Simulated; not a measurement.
The numbers below are computed, except where a source is named.
Species: P3+. Configuration: [He] 2s1.75 2p6 3s2 4s0.25 (fractional occupations, a model configuration). Code: a radial shooting solver on a logarithmic mesh with Libxc functionals. Model: non-relativistic Kohn-Sham, revPBE, spin-polarised, spherical densities, point nucleus; open shells are filled with parallel spins first.

Local quantities along the radius. ELF = 1/(1 + alpha^2) is the electron localisation function; alpha = (tau - tau_W)/tau_unif compares the Pauli kinetic energy density with that of the uniform gas (summed over spins); 4 pi r^2 rho is in e/bohr; -r V(r) is the screened charge that the Kohn-Sham potential of spin up presents (atomic units); s = |grad rho|/(2 (3 pi^2)^(1/3) rho^(4/3)) is the reduced gradient.

r (bohr)    ELF     alpha  4 pi r^2 rho  -r V(r)       s
0.004322  1.000  0.009442        0.4498    14.86  0.3909
0.005627  1.000  0.009954        0.7334    14.81  0.3959
0.007269  1.000   0.01064         1.165    14.74  0.4023
0.009465  1.000   0.01163         1.849    14.65  0.4110
0.01223   1.000   0.01301         2.840    14.54  0.4222
0.01579   1.000   0.01505         4.259    14.40  0.4369
0.02057   1.000   0.01831         6.261    14.21  0.4573
0.02657   0.999   0.02344         8.734    13.97  0.4841
0.03432   0.999   0.03229         11.57    13.67  0.5203
0.04468   0.998   0.04958         14.45    13.29  0.5717
0.05772   0.993   0.08476         16.47    12.84  0.6399
0.07516   0.972    0.1710         16.95    12.29  0.7333
0.09709   0.868    0.3906         15.54    11.65  0.8370
0.1254    0.529    0.9436         12.98    10.92  0.8894
0.1633    0.239     1.785         10.97    10.05  0.7243
0.2109    0.274     1.626         11.31    9.167  0.4064
0.2725    0.568    0.8714         13.67    8.296  0.3007
0.3548    0.800    0.5001         15.57    7.346  0.3983
0.4583    0.856    0.4101         14.20    6.455  0.5819
0.5968    0.791    0.5135         9.539    5.645  0.8711
0.7709    0.411     1.198         4.792    4.978   1.242
0.9959    0.091     3.154         2.303    4.447   1.173
1.297     0.318     1.463         1.762    4.182  0.6741
1.675     0.912    0.3116         1.438    4.002  0.9954
2.181     0.614    0.7927        0.7236    3.692   1.811
2.818     0.048     4.463        0.2568    3.541   2.487
3.64      0.147     2.410        0.1189    3.462   2.160
4.739     0.874    0.3794       0.05358    3.343   3.658
6.122     0.995   0.07304       0.01204    3.388   8.722
7.908     1.000   0.01949     0.0009146    3.225   28.33

On this mesh the ELF has minima near r = 0.19, 1.00, 3.2 bohr, which separate the shells, and maxima near 0.46 (0.86), 1.7 (0.91).

Run time: the run behind this took 0.13 s of wall time on one thread (processor not recorded).
